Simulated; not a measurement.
`C[CH2][AlH][AlH][SiH3]` + NH₃ → `N[SiH3]` + `C[CH2][AlH][AlH2]`  (cleavage of the Si–Al bond)

Program: an electronic-structure code. Geometries: PBE0-D4/def2-TZVP. ΔE: electronic, gas phase. CBS: MP2 limit from def2 TZ/QZ plus the TZ coupled-cluster correction, frozen cores. This one scheme is used for every species. Functionals use def2-TZVPP. One conformer a species, not always the lowest.

| level | ΔE (eV) |
| --- | --- |
| r2SCAN | -0.25 |
| SCS-MP2/def2-QZVPP | -0.42 |

What does CCSD(T)/CBS give? (Best estimate.)

The program gave: -0.29 eV. The listed levels differ from it by 0.04, -0.13 eV.

Largest T1 diagnostic among the species: 0.012.

From PBE to PBE0 (25 % exact exchange), in def2-TZVPP and without D4, ΔE moves by −0.07 eV. In def2-TZVPP, CCSD(T) changes the Hartree–Fock value by +0.24 eV (the triples alone add +0.04 eV) and MP2 changes it by +0.15 eV.

CCSD(T)/CBS has its own doubt, a few kJ/mol and more with outer-core shells, so smaller differences from it don't rank the levels.

Wall-clock times of runs on species here: CCSD(T)/def2-TZVPP single point (4 runs), 1.6 s to 11 min each. They ran on 2 to 4 threads of various AMD EPYC, Arm Neoverse and Intel Xeon processors. Shared hosts; development build.
